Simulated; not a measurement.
Ni+, configuration [Ar] 3d9 (the NIST ground configuration). Method: scalar-relativistic Kohn-Sham, SOGGA, spin-polarised, spherical densities, finite nucleus; open shells are filled with parallel spins first; Fermi nuclear charge, rms radius 3.7757 fm; computed with a radial shooting solver on a logarithmic mesh with Libxc functionals.

Unscreened Slater integrals over Kohn-Sham orbitals (hartree). They are taken over the spin-up orbitals. Empty in this configuration: 4s.

F0(3d,3d): 0.89436
F2(3d,3d): 0.39713
F4(3d,3d): 0.24409
F0(3d,3p): 1.0052
F2(3d,3p): 0.46093
G1(3d,3p): 0.57046
G3(3d,3p): 0.34230
F0(3d,3s): 1.0272
G2(3d,3s): 0.42884
F0(3d,4s): 0.42894
G2(3d,4s): 0.058003
F0(3p,3p): 1.1525
F2(3p,3p): 0.57359
F0(3p,3s): 1.1805
G1(3p,3s): 0.77998
F0(3p,4s): 0.44187
G1(3p,4s): 0.023604
F0(3s,3s): 1.2111
F0(3s,4s): 0.44349
G0(3s,4s): 0.016789
F0(4s,4s): 0.33989

Derived for the open shells (J is the average intra-shell exchange parameter used in DFT+U). 3d: Racah B = F2/49 - 5 F4/441 = 0.005337 hartree, C = 35 F4/441 = 0.01937 hartree, C/B = 3.63, F4/F2 = 0.615, J = (F2 + F4)/14 = 0.04580 hartree.

Time and hardware: the run behind this needed 0.23 s of wall time on one thread (processor not recorded).
